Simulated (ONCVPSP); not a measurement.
How hard is this Fm (Z = 100) ONCV potential?

```json
{
  "Element": "Fm",
  "Generator": "ONCVPSP 4.0.1",
  "Type": "optimised norm-conserving Vanderbilt (ONCV)",
  "Functional": "PBE",
  "Relativity": "scalar-relativistic",
  "Frozen core": "[Xe] 4f14 5d10 6s2",
  "Valence charge": "20",
  "Reference configuration": "5f12 6p6 7s2",
  "Partial waves": "7s: rc 3.10 bohr, ncon 5, nbas 10, qcut 1.8 1/bohr, 3 projectors, debl 3.9 Ha; 6p: rc 2.40 bohr, ncon 5, nbas 9, qcut 5.7 1/bohr, 2 projectors, debl 1.7 Ha; d scattering state at 0.26 Ha: rc 2.85 bohr, ncon 4, nbas 8, qcut 3.4 1/bohr, 2 projectors, debl 2.1 Ha; 5f: rc 1.45 bohr, ncon 3, nbas 7, qcut 13.2 1/bohr, 2 projectors, debl 2.3 Ha",
  "Local potential": "polynomial inside 1.20 bohr (lpopt 5, dvloc0 2 Ha)",
  "Core correction": "polynomial model core, fcfact 0.45"
}
```

In the d channel the program set the typed energies aside and used 0.050, 2.150 Ha.

Task: For each optimised wave give the share of its norm inside rc, the residual kinetic energy above qcut (Ha) and the cutoffs (Ha) for errors of 10, 1, 0.1 and 0.01 mHa per electron.

Result:

| wave | norm inside rc | residual KE | 10 mHa | 1 mHa | 0.1 mHa | 0.01 mHa |
| --- | --- | --- | --- | --- | --- | --- |
| 7s | 0.326 | 3.9e-03 | 1.2 | 3.9 | 23.7 | 29.8 |
| s projector 2 | 0.146 | 9.5e-01 | 12.8 | 33.7 | 38.7 | 42.2 |
| s projector 3 | 0.114 | 1.4e+00 | 16.4 | 34.6 | 49.7 | 56.6 |
| 6p | 0.911 | 9.7e-06 | 4.9 | 10.4 | 13.6 | 17.2 |
| p projector 2 | 0.104 | 1.5e-05 | 4.5 | 10.2 | 13.9 | 17.6 |
| d projector 1 | 0.085 | 1.3e-04 | 2.7 | 4.5 | 6.0 | 23.3 |
| d projector 2 | 0.171 | 7.8e-03 | 5.6 | 8.1 | 22.3 | 35.2 |
| 5f | 0.792 | 1.8e-07 | 52.7 | 62.2 | 70.2 | 76.4 |
| f projector 2 | 0.059 | 5.0e-08 | 46.8 | 58.5 | 67.8 | 74.8 |

The occupied waves need 62 Ha and 70 Ha for 1 and 0.1 mHa. Note: ghosts flagged at negative energy: s at -97.1 eV, d at -499.9 eV; GHOST(+) flagged for p at 81.5 eV, s at 173.0 eV. A true bound ghost makes a file unfit for plane-wave use.

Run time: the ONCVPSP run behind this took 11 s on one thread (processor not recorded).
